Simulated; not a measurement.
Reactions of CH6N2OSSi (`N=C(S)N[SiH2]O`).

Computed with an electronic-structure code on PBE0-D4/def2-TZVP structures; ΔE is electronic, products minus reactants. CCSD(T)/CBS adds triple-zeta CCSD(T) − MP2 to the extrapolated MP2 energy (def2 sets, frozen cores). This one scheme is used for every species, atoms too. Functionals use def2-TZVPP. Open shells (•) are unrestricted, without spin–orbit coupling. Spin–orbit coupling would lower the free atoms: a little for C, O, S, Si. Bonds to Se are less sure, by a few kJ/mol each and by 10 to 20 or more in all where they break to atoms, as the def2 sets lack core-valence functions. Scalar relativity is left out up to krypton. Each species was taken in one conformer, which may not be the lowest.

```
                                                         reaction  CCSD(T)/CBS(def2) (kcal/mol)
              `N=C(S)N[SiH2]O` + `OCS` → `O[SiH2]OCS` + `N=C(N)S`                         -15.4
                  `N=C(S)N[SiH2]O` + H–F → `O[SiH2]F` + `N=C(N)S`                         -22.2
                          `N=C(S)N[SiH2]O` → `N=C(N)S` + `O[SiH]`                          58.4
                  `N=C(S)N[SiH2]O` + H–F → `N=C(S)N[SiH2]F` + H₂O                             ?
`N=C(S)N[SiH2]O` + `CN[SiH2]F` → `CN([SiH2]O)[SiH2]F` + `N=C(N)S`                          -3.3
             `N=C(S)N[SiH2]O` + H₂Se → `O[SiH2][SeH]` + `N=C(N)S`                             ?
                              `N=C(S)N[SiH2]O` → `N=C[Si](N)(O)S`                         -28.1
              `N=C(S)N[SiH2]O` + `OCF` → `O[SiH2]OCF` + `N=C(N)S`                             ?
`N=C(S)N[SiH2]O` + `C[SiH](N)O` → `C[SiH](O)N[SiH2]O` + `N=C(N)S`                          -4.9
              `N=C(S)N[SiH2]O` → C• + 6 H• + 2 N• + O• + S• + Si•                        1048.5
```

Fill in the missing values. (Estimate.)

The program gave: `N=C(S)N[SiH2]O` + H–F → `N=C(S)N[SiH2]F` + H₂O: -12.9 kcal/mol; `N=C(S)N[SiH2]O` + H₂Se → `O[SiH2][SeH]` + `N=C(N)S`: -2.3 kcal/mol; `N=C(S)N[SiH2]O` + `OCF` → `O[SiH2]OCF` + `N=C(N)S`: -10.7 kcal/mol.

Largest T1 diagnostic: 0.016, for `O[SiH]`.

Wall times of runs on species here (2 to 15 atoms): PBE0-D4/def2-TZVPP single point (18 runs), 0.15 to 6.5 s each on 2 to 4 threads, plus one NVIDIA H100 GPU for 4 of the runs; PBE0-D4/def2-TZVP vibrational analysis (12 runs), 0.8 s to 3.2 min each on 2 to 4 threads, plus one NVIDIA H100 GPU for one of the runs. They ran on various AMD EPYC, Arm Neoverse and Intel Xeon processors (where recorded). Some hosts and some GPUs were shared, and the program was a development build.
